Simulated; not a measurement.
Relaxation of a periodic cell of 20 atoms, NaH$_{12}$ClO$_{6}$ (contents 6 H2O + 1 Na + 1 Cl, density as packed 1.12 g/cm³ with natural masses), to a largest force component of 0.3 eV/Å in at most 15 steps.

Computed with an electronic-structure code, DFT PBE-D3(BJ), scalar-relativistic, plane waves, PAW. Settings: accuracy low, cutoff 420 eV, k mesh 1x1x1, fermi-dirac smearing 0.02 eV, no spin polarisation.

```xyz
20
Lattice="6.2692 0.0000 0.0000 0.0000 6.2692 0.0000 0.0000 0.0000 6.2692" Properties=species:S:1:pos:R:3:forces:R:3
O 3.228 0.354 4.083 -0.64 -1.08 0.16
H 4.124 0.304 4.446 0.13 0.07 -0.20
H 3.126 1.286 3.837 0.12 0.36 0.15
O 4.476 2.762 4.886 -0.72 0.22 1.24
H 4.475 3.522 4.286 0.20 -0.58 -0.58
H 4.557 1.998 4.296 0.53 0.96 -0.56
O 2.109 3.008 1.782 -0.56 0.69 -0.23
H 2.861 3.123 1.183 0.50 -0.55 0.37
H 2.322 2.201 2.274 0.26 0.29 -0.29
O 1.200 2.029 5.660 0.43 -0.75 -0.17
H 1.043 1.569 4.823 -0.24 0.26 -0.21
H 0.515 1.683 6.251 -0.57 0.61 0.39
O 6.117 5.598 2.340 0.85 0.68 0.67
H 6.540 6.382 2.719 -0.22 0.38 -0.04
H 6.108 4.961 3.070 0.04 -0.67 -0.34
O 5.090 5.172 0.191 -0.38 0.40 -1.25
H 4.695 5.689 0.908 0.46 0.14 0.55
H 4.444 5.237 -0.528 0.08 -0.29 -0.12
Na 1.774 5.415 6.255 -0.53 -0.22 0.25
Cl 5.103 2.737 2.068 0.27 -0.91 0.20
```

Question: Where does it end, and by what steps?

Answer: The run ended unconverged. Limits of this set-up: coarse k mesh, low accuracy level. After 14 steps the energy has fallen by 4.754 eV; H9 moved furthest, 1.46 Å.

| step | energy less start (eV) | largest force component (eV/Å) | accepted |
| --- | --- | --- | --- |
| 0 | 0.0000 | 1.250 | yes |
| 1 | -1.0689 | 2.425 | yes |
| 2 | -1.8737 | 2.975 | yes |
| 3 | -2.6242 | 2.190 | yes |
| 4 | -3.1877 | 1.385 | yes |
| 5 | -3.6054 | 1.031 | yes |
| 6 | -3.8471 | 0.830 | yes |
| 7 | -4.0437 | 0.867 | yes |
| 8 | -4.2480 | 0.694 | yes |
| 9 | -4.3920 | 1.293 | yes |
| 10 | -4.5111 | 1.120 | yes |
| 11 | -4.5939 | 0.698 | yes |
| 12 | -4.6622 | 0.484 | yes |
| 13 | -4.7150 | 0.337 | yes |
| 14 | -4.7537 | 0.457 | yes |

```xyz
20
Lattice="6.2692 0.0000 0.0000 0.0000 6.2692 0.0000 0.0000 0.0000 6.2692" Properties=species:S:1:pos:R:3
O 3.324 -0.046 5.042
H 4.211 -0.387 5.353
H 3.421 0.929 4.943
O 3.925 2.863 4.801
H 3.238 3.430 4.404
H 4.558 2.728 4.036
O 2.298 3.747 1.276
H 2.829 3.037 0.858
H 1.530 3.290 1.701
O 0.791 1.547 5.662
H 0.535 1.894 4.766
H 0.156 1.973 6.277
O 6.668 5.940 1.980
H 6.362 6.814 2.312
H 6.747 5.361 2.751
O 5.465 4.812 -0.327
H 5.423 4.880 0.649
H 4.949 4.006 -0.601
Na 1.502 5.622 6.274
Cl 5.974 2.591 2.673
```

The run took 33 s on 1 thread of Intel(R) Xeon(R) Platinum 8488C (Sapphire Rapids), with other jobs on the host, peak memory 0.42 GiB.
